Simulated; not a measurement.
PBE exchange is replaced step by step with exact exchange (0 % is PBE, 25 % PBE0; no dispersion term), basis def2-TZVP. System: BeMe(SeMe) (C2H6BeSe). The state is a singlet with charge 0. Geometry: r2SCAN-D4/def2-SVP.

Geometry of the singlet:

```
atom    x (Å)    y (Å)    z (Å)
 Be1   0.8910  -0.2326  -0.2440
  C2   1.6349  -1.1563   0.9395
  H3   1.1944  -2.1650   1.0379
  H4   1.5855  -0.6882   1.9395
  H5   2.7093  -1.3072   0.7240
 Se6  -0.0041   0.8987  -1.6863
  C7  -1.7562   1.1203  -0.7855
  H8  -2.2732   0.1568  -0.6978
  H9  -2.3438   1.7881  -1.4282
 H10  -1.6376   1.5854   0.2010
```

```tsv
exact exchange (%)	HOMO (eV)	LUMO (eV)	gap (eV)
0	-5.52	-1.61	3.90
10	-5.95	-1.27	4.68
15	-6.17	-1.10	5.07
25	-6.61	-0.77	5.84
35	-7.05	-0.43	6.62
50	-7.72	0.06	7.78
```

Q: Estimate the row for 5 %.

A: 
| exact exchange (%) | HOMO (eV) | LUMO (eV) | gap (eV) |
| --- | --- | --- | --- |
| 5 | -5.73 | -1.44 | 4.29 |

Time and hardware: 7 timed runs behind this (inputs of 10 atoms) took 2.3 to 4.4 s of wall time each (median 2.5 s), on 4 threads of AMD EPYC 7R43. The hosts were shared, so the times are rough. The program was a development build.
